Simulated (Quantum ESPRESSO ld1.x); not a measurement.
The americium ion Am+, 94 electrons, occupied as [Rn] 5f7 7s1. Method: Dirac Kohn-Sham, LDA (Slater exchange, VWN5 correlation), spin-unpolarised, spherical densities, point nucleus; open shells fill j = l - 1/2 first; computed with ld1.x of Quantum ESPRESSO 7.5.

Radial electron density D(r) = 4 pi r^2 rho(r):

| r (bohr) | D(r) (e/bohr) |
|---|---|
| 0.0006199 | 15.02 |
| 0.0007275 | 18.52 |
| 0.0008537 | 22.76 |
| 0.0009939 | 27.58 |
| 0.001166 | 33.60 |
| 0.001369 | 40.70 |
| 0.001606 | 48.97 |
| 0.001885 | 58.45 |
| 0.002212 | 69.13 |
| 0.002596 | 80.87 |
| 0.003022 | 92.80 |
| 0.003546 | 105.7 |
| 0.004162 | 118.5 |
| 0.004884 | 130.2 |
| 0.005731 | 140.0 |
| 0.006725 | 146.9 |
| 0.007892 | 150.0 |
| 0.009188 | 149.4 |
| 0.01078 | 145.2 |
| 0.01265 | 139.0 |
| 0.01485 | 133.2 |
| 0.01742 | 130.9 |
| 0.02045 | 134.8 |
| 0.024 | 145.6 |
| 0.02793 | 160.6 |
| 0.03278 | 176.2 |
| 0.03847 | 184.9 |
| 0.04514 | 182.1 |
| 0.05298 | 169.2 |
| 0.06217 | 154.9 |
| 0.07296 | 150.4 |
| 0.08493 | 159.7 |
| 0.09967 | 175.7 |
| 0.117 | 180.6 |
| 0.1373 | 163.7 |
| 0.1611 | 134.2 |
| 0.189 | 115.1 |
| 0.2218 | 118.6 |
| 0.2582 | 130.6 |
| 0.303 | 128.4 |
| 0.3556 | 103.4 |
| 0.4173 | 71.40 |
| 0.4897 | 51.01 |
| 0.5747 | 44.53 |
| 0.6744 | 41.72 |
| 0.7852 | 35.80 |
| 0.9214 | 27.27 |
| 1.081 | 20.04 |
| 1.269 | 15.15 |
| 1.489 | 11.43 |
| 1.747 | 8.016 |
| 2.051 | 5.014 |
| 2.387 | 2.908 |
| 2.801 | 1.554 |
| 3.287 | 0.8454 |
| 3.858 | 0.4774 |
| 4.527 | 0.2593 |
| 5.313 | 0.1215 |
| 6.235 | 0.04499 |
| 7.258 | 0.01332 |
| 8.518 | 0.002646 |
| 9.995 | 0.0003549 |

D(r) has 4 maxima, at r = 0.00828, 0.0400, 0.112, 0.278 bohr, and minima at 0.0173, 0.0707, 0.198 bohr, inside which lie 2.09, 10.85, 30.18 electrons.

Timing: the calculation behind this took 1 s on one thread of Intel Xeon at 2.6 GHz. The host was shared with other jobs, which can slow a run.
